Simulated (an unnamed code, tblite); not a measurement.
Cost and result up the ladder for Zn10H30Se10 (50 atoms). The state is a singlet with charge 0. Geometry: PBE-D4/def2-SVP.

```xyz
50

Zn    3.3418    0.2965   -0.4379
Zn    1.2305    0.7573    4.4085
Zn    1.0202    2.7514   -1.7340
Zn   -2.5164    3.2313    2.1639
Zn    2.1858   -1.9930    3.6148
Zn    0.8238   -0.9208   -3.0850
Zn   -1.1352   -4.2364    0.3796
Zn   -0.7020   -0.2823    0.8335
Zn   -3.5319    2.3240   -0.5049
Zn   -3.0985   -2.8092   -1.3279
Se    2.7838    1.1377    2.0348
Se    3.5727   -2.1977    0.3851
Se    0.9198    0.3878   -0.9651
Se   -0.8697    1.2370    2.8240
Se   -0.3098    3.7445    0.3496
Se   -1.1565    2.6108   -3.1831
Se    0.1466   -2.3894    1.8051
Se    0.4333   -3.1940   -1.7907
Se   -1.6941   -0.8714   -3.8585
Se   -2.8154   -0.2763   -0.3828
H     4.6038    0.9022   -1.1219
H     1.0724   -0.8582    4.4280
H     1.7142    2.0272    5.1760
H     2.2201    3.6319   -2.1983
H    -2.3340    4.5063    3.0455
H    -3.5506    2.3440    1.2801
H     3.1675   -1.1232    2.6216
H     2.3108   -3.3240    4.4386
H     1.8932   -0.8889   -4.2262
H    -0.5157   -5.6690    0.4123
H    -2.5209   -3.3844    0.2534
H    -2.0618    2.9392   -0.9608
H    -4.9663    2.4691   -1.1299
H    -1.7689   -2.7868   -2.3170
H    -4.6236   -3.0828   -1.5832
H     4.0897    1.2680    2.7272
H     2.8009    2.6247    1.7149
H     4.9271   -2.0337    0.9645
H     4.1768   -2.6299   -0.9290
H    -1.8443    0.3181    3.4662
H     0.8139    4.4868    1.0622
H    -0.7914    5.0250   -0.2212
H    -1.5815    4.0300   -3.2449
H    -0.4579    2.7565   -4.5215
H    -0.9010   -2.4192    2.8574
H     1.8859   -3.6560   -1.6853
H     0.1936   -4.1982   -2.8550
H    -1.4767   -2.0546   -4.7281
H    -1.4160    0.0373   -5.0357
H    -3.6883   -0.5651    0.7810
```

The unnamed code on 11 threads of AMD EPYC 7R13 on a shared host and a whole NVIDIA H100 80GB HBM3; xTB runs through tblite on one thread. Times are rough, summed over both states, and most runs start from the orbitals of an earlier one. PBE0-D4/def2-TZVP serves as the yardstick here, not as an exact answer. The other state is a triplet.

The xTB rows come from tblite. Single mean-field runs in def2-TZVP are fitted with def2-universal-jkfit. HOMO above LUMO, or a gap near zero within one spin, warns that the state may not be the lowest or that an electron is smeared out.

xTB has no spin-polarisation term.

```tsv
level	functions	vertical triplet (eV)	difference from PBE0-D4/def2-TZVP (eV)	remarks
PBE0-D4/def2-TZVP	1140	4.26	0.00	–
PBE-D4/def2-TZVP (with forces)	1140	3.35	-0.91	gap within one spin near zero (triplet)
GFN1-xTB	190	3.81	-0.44	–
GFN2-xTB	160	3.11	-1.15	–
```

**Question.** Estimate how long each takes.

**Answer.** PBE-D4/def2-TZVP (with forces) 26 s; PBE0-D4/def2-TZVP 79 s. On shared hardware such times vary by a factor of up to 3.

Wall time of the runs with 50 atoms in the input: PBE-D4/def2-TZVP single point in the unnamed code (2 runs), 7.5 to 19 s each on one NVIDIA H100 GPU, with 11 threads; PBE0-D4/def2-TZVP single point in the unnamed code (2 runs), 12 to 67 s each on one NVIDIA H100 GPU, with 11 threads. They ran on 11 threads of AMD EPYC 7R13, plus one NVIDIA H100 GPU. The times give a sense of scale, and aren't a controlled comparison. The machines were shared with other jobs. The unnamed code was a development build.
